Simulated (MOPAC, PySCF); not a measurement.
C$_{6}$H$_{18}$InN$_{3}$, SMILES `[N]([In]([N](C)C)[N](C)C)(C)C`, neutral singlet in the gas phase. 

Cartesian coordinates (Å):
SMILES: C[N](C)[In]([N](C)C)[N](C)C
```xyz
28

C      2.6218    -1.1416    -1.0792
N      1.3596    -1.4375    -0.4634
C      1.2336    -2.8003    -0.0315
In    -0.0013     0.0010    -0.0069
N     -1.9525    -0.4994     0.2625
C     -2.8632     0.2897     1.0419
C     -2.4899    -1.7661    -0.1455
N      0.5545     1.9557     0.0007
C      1.8857     2.3900     0.3149
C     -0.3907     3.0295    -0.1144
H      2.8047    -1.7843    -1.9666
H      2.6631    -0.0977    -1.4271
H      3.4852    -1.2974    -0.3956
H      0.2537    -2.9855     0.4354
H      2.0077    -3.0869     0.7136
H      1.3331    -3.5141    -0.8772
H     -3.1786    -0.2201     1.9785
H     -3.7945     0.5214     0.4821
H     -2.4134     1.2512     1.3349
H     -1.7737    -2.3233    -0.7694
H     -3.4146    -1.6432    -0.7486
H     -2.7599    -2.4198     0.7130
H      2.5786     1.5379     0.3948
H      2.2936     3.0714    -0.4622
H      1.9398     2.9440     1.2776
H     -0.5034     3.6114     0.8269
H     -0.0899     3.7570    -0.8982
H     -1.3893     2.6568    -0.3911
```
Charge 0, spin multiplicity 1.

All levels are single points at this geometry (PBE0-D3(BJ)/def2-SVP); Pople sets use spherical d functions. Orbital energies aren't observables, and empty levels follow the basis.

```json
[
 {"level": "ωB97X-D3(BJ)/def2-TZVP in PySCF", "HOMO (eV)": "-8.03", "LUMO (eV)": "1.24", "gap (eV)": "9.27", "dipole (D)": "0.34", "vertical IE, Delta-SCF (eV)": "7.65"},
 {"level": "B3LYP/6-311+G** (LANL2DZ on In) in PySCF", "HOMO (eV)": "-5.46", "LUMO (eV)": "-0.94", "gap (eV)": "4.52", "dipole (D)": "0.34", "vertical IE, Delta-SCF (eV)": "–"},
 {"level": "BP86/6-31G* (LANL2DZ on In) in PySCF", "HOMO (eV)": "-4.20", "LUMO (eV)": "-1.22", "gap (eV)": "2.98", "dipole (D)": "0.25", "vertical IE, Delta-SCF (eV)": "–"},
 {"level": "SVWN5/6-31G* (LANL2DZ on In) in PySCF", "HOMO (eV)": "-4.15", "LUMO (eV)": "-1.25", "gap (eV)": "2.90", "dipole (D)": "0.27", "vertical IE, Delta-SCF (eV)": "–"},
 {"level": "AM1 in MOPAC", "HOMO (eV)": "-8.45", "LUMO (eV)": "-1.26", "gap (eV)": "7.20", "dipole (D)": "0.31", "vertical IE, Delta-SCF (eV)": "–"},
 {"level": "PM6 in MOPAC", "HOMO (eV)": "-7.61", "LUMO (eV)": "0.81", "gap (eV)": "8.42", "dipole (D)": "0.71", "vertical IE, Delta-SCF (eV)": "–"}
]
```
